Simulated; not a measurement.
Gas-phase electronic energies from the program, PBE0-D4/def2-TZVP geometries. CCSD(T)/CBS adds triple-zeta CCSD(T) − MP2 to the extrapolated MP2 energy (def2 sets, frozen cores). This one scheme is used for every species. Functionals use def2-TZVPP. HSE06 is defined as in plane-wave codes. One conformer a species, not always the lowest.

Consider the cleavage of the Si–B bond: `B[Si](Cl)(Cl)Cl` + `CC(C)N` → `CC(C)N[Si](Cl)(Cl)Cl` + BH₃.

CCSD(T)/CBS gives -88.0 kJ/mol.

Task: Another level gave -78.0 kJ/mol. Which?
A. HSE06-D4/def2-TZVPP
B. CAM-B3LYP-D4/def2-TZVPP
C. r2SCANh-D4/def2-TZVPP
D. BLYP/def2-TZVPP

Result: A. HSE06-D4 -78.0, CAM-B3LYP-D4 -92.8, r2SCANh-D4 -84.7, BLYP -65.0 kJ/mol.

Largest T1 diagnostic among the species: 0.010.

From PBE to PBE0 (25 % exact exchange), in def2-TZVPP and without D4, ΔE moves by −9.3 kJ/mol. Leaving LDA and LC-ωPBE aside and taking each functional with its dispersion term where it has one, the values, not all of them listed here, spread over 26.3 kJ/mol, from BHLYP-D4 to PBE-D4. LDA lies −12.4 kJ/mol from PBE without D4. The D4 term adds −14.6 kJ/mol with B3LYP and −9.0 kJ/mol with PBE0; it sums over pairs of atoms, weighted by their polarisabilities, and B3LYP, whose exchange is more repulsive, gets the larger term.

B3LYP here is the variant with VWN-RPA as its local correlation; programs differ in this.

CCSD(T)/CBS has its own doubt, a few kJ/mol and more with outer-core shells, so smaller differences from it don't rank the levels.

Wall-clock times of runs on species here (4 to 16 atoms): HSE06-D4/def2-TZVPP single point, 0.45 s on 2 threads; PBE0-D4/def2-TZVP vibrational analysis (4 runs), 3.5 s to 1.8 min each on 2 to 4 threads, plus one NVIDIA H100 GPU for one of the runs. They ran on various AMD EPYC, Arm Neoverse and Intel Xeon processors (where recorded). Some hosts and some GPUs were shared, and the program was a development build.
